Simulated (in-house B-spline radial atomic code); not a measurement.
RPA and G0W0 for F8+, 1s1, highest spin, as one setting changes: the highest l of the empty states. Start: PBE. A dash marks a level of low quasi-particle weight. Computed with an all-electron radial atomic-structure program (B-spline basis): all electrons, non-relativistic, point nucleus, each spin shell either full or empty, empty states to the listed l with an (l + 1/2)⁻⁴ tail; G0W0 by contour deformation at full frequency.

Relativity, left out, deepens the 1s level by about Z⁴α²/8 hartree.

With one electron the exact correlation energy is zero, so what RPA and GW give is self-correlation.

```csv
highest l of the empty states,RPA summed (Eh),RPA extrapolated (Eh),G0W0 level (eV)
2,-0.022076,-0.022964,1s up -1101.72
3,?,?,?
4,-0.022813,-0.02303,1s up -1101.72
5,-0.022905,-0.023032,1s up -1101.72
6,-0.022952,-0.023033,1s up -1101.72
7,?,?,?
8,-0.022994,-0.023031,1s up -1101.72
9,-0.023003,-0.023028,1s up -1101.72
10,-0.023009,-0.023025,1s up -1101.72
11,-0.023012,-0.023025,1s up -1101.72
```

(1) What belongs in the row for 7?

(2) What belongs in the row for 3?

## Answers

(1) RPA summed (Eh): -0.022978; RPA extrapolated (Eh): -0.023032; G0W0 level (eV): 1s up -1101.72.

(2) RPA summed (Eh): -0.022612; RPA extrapolated (Eh): -0.023018; G0W0 level (eV): 1s up -1101.72.

Time and hardware: 10 timed runs behind this took 0.2 to 0.5 s of wall time each (median 0.35 s), on one thread (processor not recorded).
